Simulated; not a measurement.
Method: the program with CAM-B3LYP-D3(BJ)/def2-SVP. The run relaxes the drawn structure [OH+]1[AlH2-][OH+][AlH2-]1; the four-membered ring stays intact while the two Al atoms move apart. No frequencies were computed at this level; a stability line speaks of the orbitals, not of the geometry.

Input:
```yaml
crystal:
  periodic: [false, false, false]
  atoms:
    - { symbol: O, position_ang: [0.139348, -0.02723, -1.296983] }
    - { symbol: Al, position_ang: [-1.263248, -0.232951, -0.111576] }
    - { symbol: O, position_ang: [-0.068942, -0.311433, 1.16396] }
    - { symbol: Al, position_ang: [1.274786, 0.136009, 0.156161] }
    - { symbol: H, position_ang: [0.089672, 0.747713, -1.882812] }
    - { symbol: H, position_ang: [-2.239172, 1.013116, -0.028342] }
    - { symbol: H, position_ang: [-2.032095, -1.618449, -0.385794] }
    - { symbol: H, position_ang: [-0.158827, -0.443262, 2.085925] }
    - { symbol: H, position_ang: [1.776254, 1.643683, 0.341085] }
    - { symbol: H, position_ang: [2.482224, -0.907194, -0.041625] }
basis:
  gaussian: { orbitals: def2-svp }
hamiltonian:
  xc: cam_b3lyp
  dispersion: d3bj
relax:
  max_steps: 150
```

Output:

```
WARN dft: RAYON_NUM_THREADS=6 ignored (pool sized by the plan → 6); use --threads N
Functional definition: CAM-B3LYP
937 factors; integrals over basis functions are off by at most 4.7e-4 eV
350 factors; integrals over basis functions are off by at most 8.8e-7 eV
mean field evaluation 1: about -17375.0679 eV, gradient 5.9e1 eV
mean field evaluation 2: about -17372.4295 eV, gradient 7.2e1 eV
mean field evaluation 4: about -17380.9819 eV, gradient 1.7e0 eV
mean field evaluation 8: about -17380.9907 eV, gradient 2.7e-2 eV
mean field -17380.99070561 eV, -638.7396271726 hartree, gradient 1.2e-5 eV, S^2 0.000000; 0 other end points of the search recorded, 0 dependent functions left out
reference -17380.99084314 eV, -638.7396322267 hartree; 24, 24 occupied and 70, 70 virtual orbitals, 937 factors
relax step   1: F+E_penalty+E_count = -17381.15699460 eV  Δ(F+E_penalty+E_count) = +0.000e0 eV  max|allowed force component| = 4.040e0 eV/Å  Δτ_max = 0.0000 Å  (24 SCF iters, accepted)
these checks for a lower state are left out or cut short: starts, cluster_reference, orbital_swaps, neighbouring_geometries, increment
937 factors; integrals over basis functions are off by at most 5.8e-4 eV
350 factors; integrals over basis functions are off by at most 9.2e-7 eV
mean field evaluation 16: about -17381.3550 eV, gradient 8.7e0 eV
mean field -17381.47385574 eV, -638.7573826125 hartree, gradient 9.1e-6 eV, S^2 0.000000; 0 other end points of the search recorded, 0 dependent functions left out
reference -17381.47399328 eV, -638.7573876670 hartree; 24, 24 occupied and 70, 70 virtual orbitals, 937 factors
relax step   2: F+E_penalty+E_count = -17381.63958516 eV  Δ(F+E_penalty+E_count) = -4.826e-1 eV  max|allowed force component| = 1.593e0 eV/Å  Δτ_max = 0.1559 Å  (27 SCF iters, accepted)
these checks for a lower state are left out or cut short: starts, cluster_reference, orbital_swaps, neighbouring_geometries, increment
937 factors; integrals over basis functions are off by at most 4.9e-4 eV
350 factors; integrals over basis functions are off by at most 9.1e-7 eV
mean field -17381.55620162 eV, -638.7604087675 hartree, gradient 2.4e-5 eV, S^2 0.000000; 0 other end points of the search recorded, 0 dependent functions left out
reference -17381.55633978 eV, -638.7604138450 hartree; 24, 24 occupied and 70, 70 virtual orbitals, 937 factors
relax step   3: F+E_penalty+E_count = -17381.71854077 eV  Δ(F+E_penalty+E_count) = -7.896e-2 eV  max|allowed force component| = 1.596e0 eV/Å  Δτ_max = 0.1998 Å  (29 SCF iters, accepted)
these checks for a lower state are left out or cut short: starts, cluster_reference, orbital_swaps, neighbouring_geometries, increment
937 factors; integrals over basis functions are off by at most 4.6e-4 eV
350 factors; integrals over basis functions are off by at most 8.9e-7 eV
mean field evaluation 32: about -17381.6440 eV, gradient 1.8e-3 eV
mean field -17381.64397218 eV, -638.7636342763 hartree, gradient 1.9e-5 eV, S^2 0.000000; 0 other end points of the search recorded, 0 dependent functions left out
reference -17381.64411051 eV, -638.7636393598 hartree; 24, 24 occupied and 70, 70 virtual orbitals, 937 factors
relax step   4: F+E_penalty+E_count = -17381.80744450 eV  Δ(F+E_penalty+E_count) = -8.890e-2 eV  max|allowed force component| = 1.243e-1 eV/Å  Δτ_max = 0.1748 Å  (27 SCF iters, accepted)
these checks for a lower state are left out or cut short: starts, cluster_reference, orbital_swaps, neighbouring_geometries, increment
937 factors; integrals over basis functions are off by at most 4.5e-4 eV
350 factors; integrals over basis functions are off by at most 9.0e-7 eV
mean field -17381.64644775 eV, -638.7637252518 hartree, gradient 1.3e-5 eV, S^2 0.000000; 0 other end points of the search recorded, 0 dependent functions left out
reference -17381.64658601 eV, -638.7637303328 hartree; 24, 24 occupied and 70, 70 virtual orbitals, 937 factors
relax step   5: F+E_penalty+E_count = -17381.80982609 eV  Δ(F+E_penalty+E_count) = -2.382e-3 eV  max|allowed force component| = 4.270e-2 eV/Å  Δτ_max = 0.0361 Å  (24 SCF iters, accepted)
these checks for a lower state are left out or cut short: starts, cluster_reference, orbital_swaps, neighbouring_geometries, increment
937 factors; integrals over basis functions are off by at most 4.5e-4 eV
350 factors; integrals over basis functions are off by at most 9.0e-7 eV
mean field -17381.64678092 eV, -638.7637374953 hartree, gradient 2.2e-5 eV, S^2 0.000000; 0 other end points of the search recorded, 0 dependent functions left out
reference -17381.64691910 eV, -638.7637425733 hartree; 24, 24 occupied and 70, 70 virtual orbitals, 937 factors
relax step   6: F+E_penalty+E_count = -17381.81004367 eV  Δ(F+E_penalty+E_count) = -2.176e-4 eV  max|allowed force component| = 2.259e-2 eV/Å  Δτ_max = 0.0160 Å  (23 SCF iters, accepted)
these checks for a lower state are left out or cut short: starts, cluster_reference, orbital_swaps, neighbouring_geometries, increment
937 factors; integrals over basis functions are off by at most 4.5e-4 eV
350 factors; integrals over basis functions are off by at most 9.0e-7 eV
mean field -17381.64703148 eV, -638.7637467034 hartree, gradient 2.4e-5 eV, S^2 0.000000; 0 other end points of the search recorded, 0 dependent functions left out
reference -17381.64716972 eV, -638.7637517835 hartree; 24, 24 occupied and 70, 70 virtual orbitals, 937 factors
relax step   7: F+E_penalty+E_count = -17381.81034838 eV  Δ(F+E_penalty+E_count) = -3.047e-4 eV  max|allowed force component| = 3.067e-3 eV/Å  Δτ_max = 0.0116 Å  (23 SCF iters, accepted)
937 factors; integrals over basis functions are off by at most 4.5e-4 eV
350 factors; integrals over basis functions are off by at most 9.0e-7 eV
mean field evaluation 64: about -17381.6470 eV, gradient 4.4e-4 eV
mean field -17381.64703148 eV, -638.7637467034 hartree, gradient 2.4e-5 eV, S^2 0.000000; 1 other end points of the search recorded, 0 dependent functions left out
reference -17381.64716972 eV, -638.7637517835 hartree; 24, 24 occupied and 70, 70 virtual orbitals, 937 factors
Total energy: -17381.81048662 eV, -638.7697535691 hartree
Atom 0 at     0.084413     0.172745    -1.188081 Å, force     0.000872    -0.000037    -0.000983 eV/Å
Atom 1 at    -1.404480    -0.219473    -0.131859 Å, force    -0.001294     0.001774     0.001640 eV/Å
Atom 2 at    -0.083772    -0.175846     1.187220 Å, force    -0.000729     0.000611    -0.001381 eV/Å
Atom 3 at     1.404812     0.218894     0.131354 Å, force    -0.001236     0.000892     0.003067 eV/Å
Atom 4 at     0.076689     0.703996    -1.990992 Å, force     0.000263     0.000404    -0.000356 eV/Å
Atom 5 at    -2.377252     1.027679    -0.110149 Å, force    -0.000680    -0.000171    -0.001221 eV/Å
Atom 6 at    -1.939074    -1.699190    -0.294457 Å, force     0.000527    -0.001304     0.000572 eV/Å
Atom 7 at    -0.077080    -0.704050     1.992092 Å, force     0.001229    -0.001180     0.000261 eV/Å
Atom 8 at     1.934550     1.700631     0.292775 Å, force     0.000998    -0.000563    -0.000614 eV/Å
Atom 9 at     2.381192    -1.025384     0.112097 Å, force     0.000051    -0.000425    -0.000986 eV/Å
Dipole moment:     0.000173    -0.000387     0.000516 e Å
```

Cost: roughly 16 core-seconds.
